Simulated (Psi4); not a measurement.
The Psi4 input:
```
memory 2 GB

molecule mol {
0 3
  C    -2.413297   -0.079882    0.187036
  C    -0.937695   -0.089738   -0.011156
  C    -0.168304   -1.210446    0.067495
  C     1.242284   -1.127781    0.061872
  C     1.886705    0.141110    0.071790
  C     1.158831    1.279019   -0.021237
  C    -0.247979    1.155950   -0.384862
  H    -2.680787    0.602032    0.995406
  H    -2.784525   -1.074056    0.423258
  H    -2.911963    0.278713   -0.715536
  H    -0.632728   -2.168239    0.264307
  H     1.823433   -2.013461    0.263555
  H     2.952021    0.182461    0.252849
  H     1.607229    2.256205    0.073009
  H    -0.495945    1.526949   -1.382478
}

set basis 3-21g
set reference uks

energy('m11')
print_variables()
```

Give the total energy at the level M11/3-21G (Psi4).

-269.505394 Ha

Predict the number of basis functions from M11/3-21G.

79

Give the <S^2> at the level M11/3-21G.

2.028

Estimate the nuclear repulsion energy that M11/3-21G returns for this input.

268.0744 Eh

Predict the dipole moment from M11/3-21G.

0.34 D

The molecule is toluene in a triplet state, which is an excited state: its ground state is a singlet. The SCF solution isn't shown to be the lowest triplet.
